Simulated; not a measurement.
All-electron atom: Lu in [Xe] 4f14 5d1 6s2. All-electron calculation, scalar-relativistic Kohn-Sham, RPBE, spin-polarised, spherical densities, finite nucleus; open shells are filled with parallel spins first (spin-orbit coupling, left out, can overturn this in heavy ions); Fermi nuclear charge, rms radius 5.37 fm. Program: a radial shooting solver on a logarithmic mesh with Libxc functionals.

Normalised radial functions P(r) = r R(r), r in bohr:

r,5p down
0.0007058,0.0008
0.0008216,0.0010
0.0009642,0.0013
0.001122,0.0017
0.001307,0.0021
0.001533,0.0028
0.001785,0.0036
0.002095,0.0047
0.002439,0.0061
0.002839,0.0078
0.003332,0.0102
0.003879,0.0132
0.004516,0.0169
0.005299,0.0219
0.006169,0.0280
0.007182,0.0356
0.008428,0.0455
0.009811,0.0572
0.01151,0.0721
0.0134,0.0890
0.0156,0.1086
0.01831,0.1319
0.02132,0.1558
0.02482,0.1802
0.02912,0.2040
0.0339,0.2218
0.03947,0.2306
0.04632,0.2249
0.05392,0.2001
0.06328,0.1489
0.07367,0.0751
0.08576,-0.0202
0.1006,-0.1332
0.1172,-0.2349
0.1364,-0.3079
0.1601,-0.3267
0.1863,-0.2702
0.2187,-0.1284
0.2546,0.0643
0.2963,0.2701
0.3478,0.4377
0.4049,0.4923
0.4713,0.4121
0.5531,0.1874
0.6439,-0.1159
0.7496,-0.4413
0.8797,-0.7352
1.024,-0.9162
1.202,-0.9777
1.399,-0.9203
1.629,-0.7800
1.911,-0.5888
2.225,-0.4078
2.59,-0.2557
3.04,-0.1399
3.539,-0.0702
4.12,-0.0308
4.835,-0.0109
5.628,-0.0034
6.605,-0.0008
7.689,-0.0002
8.951,0.0000
10.5,0.0000
12.23,0.0000

5p down: eigenvalue -31.433 eV, 3 radial nodes at r = 0.0832, 0.243, 0.609 bohr, <r> = 1.39 bohr, 90 % of the charge inside 2.05 bohr.

Time and hardware: the calculation behind this needed 0.47 s of wall time on one thread of Intel Xeon Platinum 8259CL. The host was shared, so the time is rough.
